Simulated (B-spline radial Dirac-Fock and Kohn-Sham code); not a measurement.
Method: Dirac-Fock ΔSCF + Breit + QED. Computed with a radial atomic solver. Free atoms and ions in their tabulated ground configurations, energies from the vacuum level.

Problem. Order these levels by binding energy, lowest first.
A. Ac⁺ 6p1/2
B. Ho³⁺ 5p3/2
C. Rg 5f7/2
D. Ni⁴⁺ 3d
E. Ta⁴⁺ 5d
F. Nd³⁺ 5s

Solution. A (36.69 eV), E (46.68 eV), B (58.44 eV), C (66.70 eV), F (76.87 eV), D (78.10 eV).
